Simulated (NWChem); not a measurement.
AlNH₃Cl₂F; SMILES of its parts N.[F][Al]([Cl])[Cl]

```xyz
8

Al     0.1892     0.2308     0.0163
F      1.3312     1.4291     0.2608
Cl    -0.6653     0.1366    -1.9185
Cl    -1.0613    -0.2173     1.6649
N      1.4215    -1.3570    -0.0043
H      1.1907    -2.0142     0.7435
H      1.3720    -1.8523    -0.8969
H      2.3840    -1.0405     0.1333
```
Atoms are numbered in this order, from 1.

Results from NWChem. The geometry was optimised at PBE0/def2-SVP. B3LYP is NWChem's, with the RPA form of VWN correlation. Atomic charges in e: unrestrained fits to the electrostatic potential beside Mulliken populations; buried atoms are poorly determined by the fit.

Q: Predict the results for B3LYP/def2-SVP. Quantities: ESP Al1; Mulliken Al1; ESP F2; Mulliken F2; ESP Cl3; Mulliken Cl3; ESP Cl4; Mulliken Cl4; ESP N5; Mulliken N5; relative RMS misfit of the potential (%).

A: ESP Al1: 0.77
Mulliken Al1: 0.77
ESP F2: -0.42
Mulliken F2: -0.41
ESP Cl3: -0.34
Mulliken Cl3: -0.33
ESP Cl4: -0.34
Mulliken Cl4: -0.33
ESP N5: -0.50
Mulliken N5: -0.20
relative RMS misfit of the potential (%): 12
